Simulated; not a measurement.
Basis sets compared for Ni diphenylporphyrin (C₃₂H₂₀N₄Ni). Charge 0, multiplicity 1. Geometry r2SCAN-D4/def2-SVP. The program on 2 threads of AMD EPYC 7R13 on a shared host and a share (18 GiB) of an NVIDIA H100 80GB HBM3; times are rough, and most runs start from earlier orbitals.

Cartesian coordinates in Å:
```
C -1.056 -1.062 7.603
C -0.136 -0.112 7.148
C 0.055 0.080 5.777
C -0.671 -0.678 4.844
C -1.592 -1.631 5.309
C -1.783 -1.821 6.680
C -0.468 -0.473 3.381
C -1.246 0.466 2.712
C -2.250 1.258 3.375
C -2.802 2.057 2.419
C -2.132 1.744 1.188
N -1.175 0.767 1.365
C -2.436 2.367 -0.006
C -1.801 2.078 -1.198
C -2.131 2.736 -2.432
C -1.314 2.205 -3.383
C -0.493 1.226 -2.716
N -0.795 1.150 -1.370
C 0.469 0.474 -3.381
C 0.671 0.677 -4.845
C -0.055 -0.083 -5.775
C 0.135 0.106 -7.147
C 1.051 1.058 -7.604
C 1.778 1.820 -6.684
C 1.589 1.631 -5.312
C 1.247 -0.464 -2.712
C 2.252 -1.256 -3.374
C 2.805 -2.054 -2.418
C 2.134 -1.741 -1.187
N 1.177 -0.764 -1.365
C 2.438 -2.364 0.007
C 1.803 -2.076 1.198
C 2.131 -2.735 2.432
C 1.314 -2.205 3.383
C 0.494 -1.225 2.717
N 0.797 -1.148 1.370
H -1.205 -1.211 8.676
H 0.435 0.485 7.865
H 0.774 0.822 5.416
H -2.159 -2.222 4.584
H -2.503 -2.566 7.030
H -2.484 1.194 4.436
H -3.594 2.799 2.516
H -3.220 3.127 -0.008
H -2.896 3.505 -2.532
H -1.254 2.437 -4.445
H -0.771 -0.827 -5.412
H -0.437 -0.493 -7.862
H 1.199 1.206 -8.678
H 2.497 2.566 -7.036
H 2.156 2.225 -4.588
H 2.486 -1.191 -4.435
H 3.598 -2.795 -2.515
H 3.222 -3.124 0.009
H 2.896 -3.505 2.533
H 1.253 -2.438 4.445
Ni 0.001 0.001 0.000
```

The 6-31G sets use Cartesian d functions. B3LYP takes the VWN-RPA correlation. Single mean-field runs in def2-SVP, def2-mTZVP are fitted with def2-universal-jkfit. A triplet lies near this restricted singlet, and broken spin symmetry wasn't tried.

Binding counts from free atoms (C triplet, N quartet, H doublet, Ni triplet) in the same basis, without a counterpoise term.

| level | functions | energy (Eh) | HOMO (eV) | LUMO (eV) | binding per atom (eV) | wall time |
| --- | --- | --- | --- | --- | --- | --- |
| HF/STO-3G | 218 | -2913.5526 | -1.70 | 3.17 | – | 14 s |
| HF/6-31G | 393 | -2947.3421 | -6.05 | 0.53 | 3.60 | 14 s |
| r2SCAN-D4/def2-mTZVP | 777 | -2958.5441 | -4.95 | -2.98 | 5.42 | 19 s |
| B3LYP-D4/6-31G | 393 | -2958.5159 | -5.21 | -2.06 | 5.31 | 15 s |

(1) Estimate the rows for r2SCAN-D4/def2-SVP (with forces), B3LYP-D4/def2-SVP.

Results:

(1) 
```csv
level,functions,energy (Eh),HOMO (eV),LUMO (eV),binding per atom (eV),wall time
r2SCAN-D4/def2-SVP (with forces),635,-2956.9011,-4.83,-2.85,5.55,21 s
B3LYP-D4/def2-SVP,635,-2957.8663,-5.41,-2.31,5.51,19 s
```
